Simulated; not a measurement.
Computed with an electronic-structure code on PBE0-D4/def2-TZVP structures; ΔE is electronic, products minus reactants. CCSD(T)/CBS adds triple-zeta CCSD(T) − MP2 to the extrapolated MP2 energy (def2 sets, frozen cores). Functionals use def2-TZVPP. B3LYP here is the variant with VWN-RPA as its local correlation; programs differ in this. def2 core potentials past Kr. For Ga, Sn outer-core shells are correlated without core-valence functions, which leaves a few kJ/mol of doubt a bond. Scalar relativity is left out up to krypton. One conformer a species, not always the lowest.

Consider the redistribution: `S=C[SiH2][SnH3]` + `[SiH3][CH2][GaH2]` → `[SiH3]C[SiH2]C=S` + `[GaH2][SnH3]`.

(1) Is it downhill or uphill in electronic energy at CCSD(T)/CBS, and by how much? (An estimate is asked.)

(2) What do these levels give: r2SCAN-D4, PBE0-D4, B3LYP-D4, ωB97M-V, r2SCAN, HF/def2-TZVPP, MP2/def2-TZVPP, SCS-MP2/def2-TZVPP, CCSD(T)/def2-TZVPP, MP2/def2-QZVPP, SCS-MP2/def2-QZVPP, HF/CBS(def2)? (An estimate is asked.)

Largest T1 diagnostic among the species: 0.015.

## Answers

(1) The calculation gave: Downhill: ΔE = -0.30 eV.

(2) Computed: r2SCAN-D4 -0.31, PBE0-D4 -0.32, B3LYP-D4 -0.35, ωB97M-V -0.39, r2SCAN -0.30, HF/def2-TZVPP -0.40, MP2/def2-TZVPP -0.30, SCS-MP2/def2-TZVPP -0.32, CCSD(T)/def2-TZVPP -0.32, MP2/def2-QZVPP -0.29, SCS-MP2/def2-QZVPP -0.31, HF/CBS(def2) -0.39 eV.

From PBE to PBE0 (25 % exact exchange), in def2-TZVPP and without D4, ΔE moves by −0.04 eV. In def2-TZVPP, CCSD(T) changes the Hartree–Fock value by +0.08 eV (the triples alone add +0.02 eV) and MP2 changes it by +0.09 eV.

Wall times of runs on species here (7 to 13 atoms): PBE0-D4/def2-TZVPP single point (4 runs), 2.3 to 5.5 s each; B97M-V/def2-TZVPP single point (3 runs), 7 to 16 s each; MP2/def2-QZVPP single point (4 runs), 13 to 43 s each; PBE0-D4/def2-TZVP vibrational analysis (3 runs), 66 s to 4.1 min each. They ran on 2 to 4 threads of Arm Neoverse V1 or Arm Neoverse V2 (where recorded). Some hosts were shared, and the program was a development build.
